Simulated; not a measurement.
The strontium ion Sr3+, configuration [Ar] 3d10 4s2 4p4 5p1 (not the ground configuration).

All-electron calculation, scalar-relativistic Kohn-Sham, r2SCAN, spin-unpolarised, spherical densities, finite nucleus; meta-GGA in the generalised Kohn-Sham scheme; Fermi nuclear charge, rms radius 4.224 fm. Program: a radial shooting solver on a logarithmic mesh with Libxc functionals.

Energy parts (eV):
part                       energy
total                  -86435.748
kinetic                 88644.183
electron-nucleus      -206849.719
Hartree                 34601.976
exchange-correlation    -2832.188

Orbitals (lengths in bohr, moments of r in powers of bohr):
[
 {"orbital": "1s", "occ.": "2", "eigenvalue (eV)": "-16016.10", "<r^4>": "0.00001105"},
 {"orbital": "2s", "occ.": "2", "eigenvalue (eV)": "-2213.607", "<r^4>": "0.002120"},
 {"orbital": "2p", "occ.": "6", "eigenvalue (eV)": "-1969.078", "<r^4>": "0.001531"},
 {"orbital": "3s", "occ.": "2", "eigenvalue (eV)": "-380.1445", "<r^4>": "0.1194"},
 {"orbital": "3p", "occ.": "6", "eigenvalue (eV)": "-300.2972", "<r^4>": "0.1380"},
 {"orbital": "3d", "occ.": "10", "eigenvalue (eV)": "-168.9565", "<r^4>": "0.1827"},
 {"orbital": "4s", "occ.": "2", "eigenvalue (eV)": "-76.9376", "<r^4>": "5.502"},
 {"orbital": "4p", "occ.": "4", "eigenvalue (eV)": "-56.8703", "<r^4>": "8.793"},
 {"orbital": "5p", "occ.": "1", "eigenvalue (eV)": "-19.5233", "<r^4>": "275.3"}
]

The highest occupied level is 5p at -19.523 eV. The electron density at the nucleus is 6.195e+04 e/bohr^3 (large components only).

The run behind this took 0.12 s of wall time on one thread (processor not recorded).
